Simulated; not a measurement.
The multiplicity was assumed; other spin states weren't computed. def2 core potentials replace the inner electrons of Hf.

Cartesian coordinates (Å):
```xyz
17

Hf    -0.0299     0.0182     0.0006
Si    -2.6646     0.4403     1.0616
Si     0.7534     2.5604    -0.7540
Si     0.8486    -1.2959    -2.4803
Si    -1.6102    -1.3056    -1.8418
Si    -1.4358     2.4880     0.4054
Si     2.1643     0.6422    -1.7108
Si    -2.3764     0.9968    -1.3334
Si    -1.9162    -1.8902     0.6632
Si     0.3297    -2.2946     1.7826
Si    -0.2291     1.0031    -2.5743
Si     2.2795    -1.3826    -0.0469
Si     0.1243    -2.7594    -0.6311
Si     0.4234     1.9278     1.9468
Si     2.5153     1.3560     0.6235
Si     1.6821    -0.2887     2.2607
Si    -0.8586    -0.2158     2.6280
```
Charge 0, spin multiplicity 1.

Problem. Estimate the total energy, LUMO, HOMO–LUMO gap, vertical electron affinity (Delta-SCF) and dipole moment that PBE-D3(BJ)/def2-SVPD // PBE-D3(BJ)/def2-SVP run with an electronic-structure code returns for this input.

Solution. 
```json
{
  "total_energy": "-4676.5175 Ha",
  "LUMO": "-3.64 eV",
  "HOMO–LUMO gap": "2.32 eV",
  "vertical electron affinity (Delta-SCF)": "1.99 eV",
  "dipole_moment": "0.12 D"
}
```
